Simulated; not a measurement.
Reaction (redistribution): `BO[SiH2]S` + `[GeH3][C]1=N[SiH2]1` → `BO[SiH2][GeH3]` + `SC1=N[SiH2]1`

Gas-phase electronic energies from the program, PBE0-D4/def2-TZVP geometries. CCSD(T)/CBS is the MP2 limit (def2-TZVPP, def2-QZVPP) plus CCSD(T) − MP2 in def2-TZVPP, frozen cores. Functionals use def2-TZVPP. B3LYP here is the variant with VWN-RPA as its local correlation; programs differ in this. For Ge outer-core shells are correlated without core-valence functions, which leaves a few kJ/mol of doubt a bond. Scalar relativity is left out up to krypton. Each species was taken in one conformer, which may not be the lowest.

```csv
level,ΔE (kcal/mol)
B3LYP-D4,12.3
ωB97M-V,14.3
r2SCAN,11.9
HF/def2-TZVPP,17.2
SCS-MP2/def2-TZVPP,15.8
CCSD/def2-TZVPP,15.5
HF/CBS(def2),17.3
MP2/CBS(def2),15.4
```

(1) What does CCSD(T)/CBS give? (Estimate.)

Largest T1 diagnostic among the species: 0.016.

## Answers

(1) The program gave: +15.0 kcal/mol. The listed levels differ from it by -2.7, -0.7, -3.1, 2.2, 0.8, 0.5, 2.3, 0.4 kcal/mol.

From PBE to PBE0 (25 % exact exchange), in def2-TZVPP and without D4, ΔE moves by +1.6 kcal/mol. In def2-TZVPP, CCSD(T) changes the Hartree–Fock value by −2.1 kcal/mol (the triples alone add −0.4 kcal/mol) and MP2 changes it by −1.7 kcal/mol.

CCSD(T)/CBS has its own doubt, a few kJ/mol and more with outer-core shells, so smaller differences from it don't rank the levels.

Wall times of runs on species here (7 to 11 atoms): PBE0-D4/def2-TZVPP single point (4 runs), 2.9 to 4.5 s each; PBE0-D4/def2-TZVP vibrational analysis (3 runs), 94 s to 2.6 min each. They ran on 2 to 4 threads of Arm Neoverse V1 or Intel Xeon Platinum 8175M (where recorded). Some hosts were shared, so the times are rough. The program was a development build.
